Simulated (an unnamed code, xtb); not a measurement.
One start, two levels: Se2Zn2, start arrangement: planar ring, atoms in the order Zn-Se-Zn-Se.

```xyz
4

Zn    -0.0925     1.2888    -1.1829
Se    -1.6635     0.3018     0.4588
Zn     0.0925    -1.2888     1.1829
Se     1.6635    -0.3018    -0.4588
```
Charge 0, spin multiplicity 1.

With GFN2-xTB as run in xtb 6.7.1 the first stationary point (minimum) lies 15.0 kcal/mol below the start; the atoms rearrange to a network that is planar, 5 bonds (2 Se with 2 neighbours, 2 Zn with 3 neighbours); point group D2h.

### Question
What does PBE-D3(BJ)/def2-TZVP, restricted as run in the unnamed code give from the same start?

### Answer
The same connectivity: the first stationary point (minimum) lies 43.3 kcal/mol below the start; the atoms rearrange to a network that is planar, 5 bonds (2 Se with 2 neighbours, 2 Zn with 3 neighbours); point group D2h.
Distances (Å): Zn1–Se2 2.378, Zn1–Zn3 2.475, Zn1–Se4 2.378, Se2–Zn3 2.378, Zn3–Se4 2.378; angles (°): Se2–Zn1–Zn3 58.6, Se2–Zn1–Se4 117.3, Zn3–Zn1–Se4 58.6, Zn1–Se2–Zn3 62.7, Zn1–Zn3–Se2 58.6, Zn1–Zn3–Se4 58.6, Se2–Zn3–Se4 117.3, Zn1–Se4–Zn3 62.7. The multiplicity was held at 1; other spin states were not compared, and one may lie lower. Bonds are judged by distance (1.2 times the sum of covalent radii, 1.32 for bridging hydrogen, 1.5 where pieces are held stiffly; atoms across a flat four-ring of two O, N, S or halogen bridges, and doubly bridged s-block atoms, are not joined).
